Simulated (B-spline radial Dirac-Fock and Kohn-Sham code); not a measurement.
Subshell cross sections of Cm⁺, photon energy 2360 eV

System: curium as Cm⁺ in the configuration 1s2 2s2 2p6 3s2 3p6 3d10 4s2 4p6 4d10 4f14 5s2 5p6 5d10 5f7 6s2 6p6 7s2.

Method: independent-particle photoionisation in a Dirac-Hartree-Slater potential with a Latter tail, all multipoles, thresholds from Dirac-Fock ΔSCF. Computed with a radial B-spline solver. The asymmetry parameter β is from the dipole term alone. Kinetic energies are from the vacuum level. Open shells are spread statistically over j, without multiplet splitting.

The last column is dσ/dΩ = σ/(4π) · [1 + β P₂(cos θ)] at θ = 90° from the polarisation vector of linearly polarised light.

```
subshell  electrons  binding (eV)  kinetic (eV)  σ (kb)     β  dσ/dΩ (kb/sr)
      4s          2        1709.1         650.9    16.0  1.48          0.331
   4p1/2          2        1526.4         833.6    16.2  1.11          0.578
   4p3/2          4        1230.9        1129.1    62.5  1.17           2.06
   4d3/2          4         941.8        1418.2    86.4  0.98           3.50
   4d5/2          6         888.3        1471.7     125  1.20           3.97
   4f5/2          6         505.8        1854.2    99.8  1.04           3.81
   4f7/2          8         491.8        1868.2     125  1.04           4.78
      5s          2         407.0        1953.0    5.52  1.61         0.0846
   5p1/2          2         331.8        2028.2    5.55  1.54          0.101
   5p3/2          4         259.5        2100.5    16.8  1.45          0.371
   5d3/2          4         146.8        2213.2    17.7  1.24          0.534
   5d5/2          6         135.9        2224.1    25.1  1.39          0.610
   5f5/2          3         19.18        2340.8    4.95  1.13          0.172
   5f7/2          4         17.79        2342.2    6.08  1.12          0.214
      6s          2         72.60        2287.4    1.22  1.64         0.0174
   6p1/2          2         47.94        2312.1    1.06  1.59         0.0171
   6p3/2          4         35.44        2324.6    2.78  1.49         0.0566
      7s          2         11.91        2348.1   0.150  1.64        0.00213
```

Branching ratios of the spin-orbit partners (statistical value in brackets): 4p 3.85 (2.00), 4d 1.45 (1.50), 4f 1.26 (1.33), 5p 3.04 (2.00), 5d 1.41 (1.50), 5f 1.23 (1.33), 6p 2.63 (2.00).

Run: 17 s of CPU time on 1 thread of Intel(R) Xeon(R) Platinum 8259CL CPU @ 2.50GHz (shared host), peak memory 0.49 GiB.
